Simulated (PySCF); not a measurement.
Constitutional and geometric isomers with formula CH3B3. Gas-phase values, no solvent. One relaxed conformer stands for each flexible species; it need not be the lowest. Strings in code marks are SMILES.

Calculation: ωB97X-D3(BJ)/def2-TZVP // PBE0-D3(BJ)/def2-TZVP run with PySCF 2.14.0. All candidates: neutral, multiplicity 1. Delta-SCF ions had no search for a lower state. Excitations are Tamm–Dancoff values on a coarser integration grid. The basis has no diffuse functions, so Rydberg states are missing or too high.

| Quantity | Result |
|---|---|
| S1 excitation (TDA) | 2.75 eV |
| HOMO–LUMO gap | 8.33 eV |
| vertical ionisation energy (Delta-SCF) | 9.44 eV |

Question: Which member has these values?
A) `B=C=BB`
B) `B1B2BC12`
C) `BB1B=C1`
D) `B=BB=C`

Answer: A, `B=C=BB`. The others give `B=BB=C`: 0.27 eV, 6.48 eV, 8.09 eV; `B1B2BC12`: 4.47 eV, 10.61 eV, 10.33 eV; `BB1B=C1`: 3.39 eV, 9.25 eV, 10.48 eV
